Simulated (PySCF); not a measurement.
C$_{3}$H$_{8}$N, doublet, geometry from GFN2-xTB. Base run: DF-M062X/def2-SVP (PySCF).

PySCF was given this input:
```python
from pyscf import gto, scf, dft

mol = gto.Mole()
mol.atom = '''
    C     1.82249360    0.42793691   -0.09666739
    C     0.55432697   -0.40737668    0.01411334
    N    -0.59535640    0.39768399   -0.06065427
    C    -1.83286018   -0.24865504    0.11188496
    H     2.70199571   -0.21038349   -0.06183143
    H     1.81986148    0.98100061   -1.03152042
    H     1.86845501    1.14159540    0.72112510
    H     0.53618423   -1.16596861   -0.79256862
    H     0.56416073   -0.99443760    0.95295569
    H    -2.37126942    0.24233126    0.93137094
    H    -1.77197261   -1.32823517    0.31270060
    H    -2.44368277   -0.08112148   -0.78363751
'''
mol.basis = 'def2-svp'
mol.spin = 1
mol.verbose = 4
mol.build()

mf = dft.UKS(mol)
mf.xc = 'm062x'
mf = mf.density_fit(auxbasis='def2-universal-jkfit')
mf.kernel()
mf.analyze()
```

Variants of this job, named by their change:

```
change                                                           ΔE vs base (eV)  <S^2>  SCF cycles  dipole (D)
---------------------------------------------------------------  ---------------  -----  ----------  ----------
base                                                                        0.00  0.754          11        1.44
charge = 0; multiplicity = 6; reference = restricted open-shell            18.80  8.750          29        2.89
charge = 1; multiplicity = 3; reference = restricted open-shell             9.32  2.000          12           -
charge = 1; multiplicity = 3                                                9.23  2.009          13           -
charge = -1; multiplicity = 1                                               0.42  0.000          10           -
charge = 0; multiplicity = 4                                                7.74  3.758          18        2.71
charge = 1; multiplicity = 1                                                9.04  0.000          11           -
charge = 0; multiplicity = 6                                               18.67  8.761          34        2.85
reference = restricted open-shell                                           0.04  0.750          10        1.45
charge = 2; multiplicity = 2                                               26.47  0.799          24           -
```

Open shells are given as the SCF converged; they aren't shown to be the lowest states, and a large step between rows can be another state.

All states are at the same geometry, so the differences are vertical. Another spin state of an ion may lie lower. Anions depend strongly on diffuse functions, and one that lies above the neutral species isn't bound at this level. A row whose <S^2> is well above S(S+1) is a mixture of spin states.
